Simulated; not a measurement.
Problem. U III, configuration [Xe] 4f14 5d10 5f4 6s1 6p6 6d1 (not the ground configuration). Calculated with a radial shooting solver on a logarithmic mesh with Libxc functionals: scalar-relativistic Kohn-Sham, r2SCAN, spin-polarised, spherical densities, finite nucleus; open shells are filled with parallel spins first (spin-orbit coupling, left out, can overturn this in heavy ions); meta-GGA in the generalised Kohn-Sham scheme; Fermi nuclear charge, rms radius 5.8571 fm. Some entries of the table are withheld. Estimate them.

orbital,occ.,eigenvalue (eV),<r^2> (bohr^2)
1s up,1,-116063.8,0.0002620
1s down,1,-116063.8,0.0002620
2s up,1,-21748.81,0.003912
2s down,1,-21748.77,0.003912
2p up,3,-18080.39,0.003497
2p down,3,-18080.33,0.003497
3s up,1,-5515.392,0.02502
3s down,1,-5514.860,0.02502
3p up,3,-4493.155,0.02684
3p down,3,-4492.602,0.02683
3d up,5,-3601.294,0.02238
3d down,5,-3600.857,0.02238
4s up,1,-1423.190,0.1156
4s down,1,-1422.825,0.1156
4p up,3,-1087.969,0.1347
4p down,3,-1087.678,0.1347
4d up,5,-747.9765,0.1473
4d down,5,-747.6354,0.1473
4f up,7,-388.2511,0.1474
4f down,7,-387.6969,0.1473
5s up,1,-327.2391,0.5019
5s down,1,-325.5308,0.4991
5p up,3,-224.3788,0.6379
5p down,3,-222.0323,0.6321
5d up,5,-114.6131,0.8949
5d down,5,-111.3822,0.8820
6s up,1,-63.5272,2.432
6s down,0,-58.9834,2.511
6p up,3,-38.3425,(1)
6p down,3,-34.8335,(2)
5f up,4,-17.3181,2.561
7s up,0,-14.9095,13.51
6d up,1,-14.7881,8.124
5f down,0,-13.3009,2.714
7s down,0,-12.4885,14.83
6d down,0,-12.1919,8.657
7p up,0,-9.8874,22.19

Solution. 
(1) 6p up <r^2> (bohr^2): 3.614
(2) 6p down <r^2> (bohr^2): 3.781

Run time: the run behind this needed 0.41 s of wall time on one thread (processor not recorded).
